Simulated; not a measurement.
Removal energies from the mendelevium ion Md11+, [Hg] 5f10, by Delta-SCF beside the eigenvalue of the level emptied. Method: non-relativistic Kohn-Sham, PBE, spin-polarised, spherical densities, point nucleus; computed with a radial shooting solver on a logarithmic mesh with Libxc functionals. Open shells are filled with parallel spins first.

[
 {"removed from": "5f", "final configuration": "[Hg] 5f9", "Delta-SCF (eV)": "194.63", "-eigenvalue (eV)": "183.03"},
 {"removed from": "6s", "final configuration": "[Xe] 4f14 5d10 5f10 6s1", "Delta-SCF (eV)": "199.00", "-eigenvalue (eV)": "190.88"},
 {"removed from": "5d", "final configuration": "[Xe] 4f14 5d9 5f10 6s2", "Delta-SCF (eV)": "332.40", "-eigenvalue (eV)": "319.32"},
 {"removed from": "5p", "final configuration": "[Kr] 4d10 4f14 5s2 5p5 5d10 5f10 6s2", "Delta-SCF (eV)": "444.57", "-eigenvalue (eV)": "430.89"}
]

Run times: 5 timed runs behind this needed 0.49 to 0.5 s of wall time each (median 0.5 s), on one thread (processor not recorded).
